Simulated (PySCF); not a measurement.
Intended: H₁₀Si₄, triplet, at the geometry of the source list (a higher spin typed on purpose: for a closed-shell molecule this is an excited state), HF/3-21G in PySCF.

Input for PySCF:
```python
from pyscf import gto, scf

mol = gto.M(
    atom='''
Si   -0.007900    2.108500   -0.742900
Si    0.052400    0.167200    0.539700
Si    1.918400   -1.145100    0.078200
Si   -1.934300   -1.039300    0.419500
H     1.201500    2.926100   -0.623400
H    -0.142900    1.776200   -2.163800
H    -1.131200    2.990100   -0.416800
H     0.189400    0.604500    1.951000
H     3.187600   -0.428500    0.223200
H     1.872400   -1.627700   -1.304800
H     2.021200   -2.334400    0.927000
H    -1.951000   -2.225300    1.278900
H    -3.117300   -0.255300    0.781800
H    -2.158300   -1.517000   -0.947700
''',
    basis='3-21g',
    charge=0,
    spin=3,
    verbose=3,
)

mf = scf.UHF(mol)
mf.kernel()
mf.analyze()
```

What the program printed (banner, timings and long lists left out):

```
Traceback (most recent call last):
  File "input.py", line 3, in <module>
  File "site-packages/pyscf/gto/mole.py", line 119, in M
  File "site-packages/pyscf/gto/mole.py", line 2604, in build
  File "site-packages/pyscf/gto/mole.py", line 2392, in nelec
RuntimeError: Electron number 66 and spin 3 are not consistent
Note mol.spin = 2S = Nalpha - Nbeta, not 2S+1
```

Question: Diagnose this run.

Answer: spin was given the multiplicity 2S+1, but PySCF reads 2S. The run stops with an error: `RuntimeError: Electron number 66 and spin 3 are not consistent`. Mend: spin=2.
```diff
     charge=0,
-    spin=3,
+    spin=2,
 )
```
The mended run converges to -1155.10281 Eh.
